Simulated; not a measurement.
The francium ion Fr51+, configuration [Kr]. All-electron calculation, Dirac Kohn-Sham, LB94 model potential, spin-unpolarised, spherical densities, finite nucleus; Fermi nuclear charge, rms radius 5.6951 fm. Program: a radial shooting solver on a logarithmic mesh with Libxc functionals.

Radial electron density D(r) = 4 pi r^2 rho(r):

| r (bohr) | D(r) (e/bohr) |
|---|---|
| 0.0006522 | 9.354 |
| 0.0007354 | 11.12 |
| 0.0008291 | 13.20 |
| 0.0009349 | 15.62 |
| 0.001054 | 18.44 |
| 0.001179 | 21.47 |
| 0.001329 | 25.20 |
| 0.001499 | 29.48 |
| 0.00169 | 34.34 |
| 0.001905 | 39.83 |
| 0.002148 | 45.97 |
| 0.002422 | 52.77 |
| 0.002731 | 60.21 |
| 0.003079 | 68.22 |
| 0.003472 | 76.71 |
| 0.003883 | 84.92 |
| 0.004378 | 93.82 |
| 0.004936 | 102.6 |
| 0.005566 | 110.8 |
| 0.006275 | 118.2 |
| 0.007075 | 124.3 |
| 0.007978 | 128.7 |
| 0.008995 | 131.2 |
| 0.01014 | 131.6 |
| 0.01143 | 130.1 |
| 0.01289 | 126.9 |
| 0.01442 | 123.2 |
| 0.01626 | 119.4 |
| 0.01833 | 116.8 |
| 0.02067 | 116.8 |
| 0.0233 | 120.3 |
| 0.02628 | 127.4 |
| 0.02963 | 137.4 |
| 0.0334 | 148.5 |
| 0.03766 | 158.3 |
| 0.04246 | 163.8 |
| 0.0475 | 163.3 |
| 0.05355 | 156.3 |
| 0.06038 | 144.5 |
| 0.06808 | 132.0 |
| 0.07676 | 123.7 |
| 0.08654 | 123.4 |
| 0.09758 | 130.8 |
| 0.11 | 141.6 |
| 0.124 | 148.3 |
| 0.1399 | 144.0 |
| 0.1577 | 126.5 |
| 0.1764 | 102.1 |
| 0.1989 | 75.40 |
| 0.2242 | 55.90 |
| 0.2528 | 46.26 |
| 0.285 | 42.87 |
| 0.3214 | 39.55 |
| 0.3624 | 32.51 |
| 0.4086 | 22.42 |
| 0.4606 | 12.57 |
| 0.5194 | 5.613 |
| 0.5809 | 2.111 |
| 0.655 | 0.5686 |
| 0.7385 | 0.1134 |
| 0.8327 | 0.01623 |
| 0.9388 | 0.001605 |
| 1.059 | 0.0001050 |

D(r) has 3 maxima, at r = 0.00982, 0.0446, 0.127 bohr, and minima at 0.0195, 0.0818 bohr, inside which lie 2.06, 10.89 electrons.

Timing: the run behind this needed 0.14 s of wall time on one thread (processor not recorded).
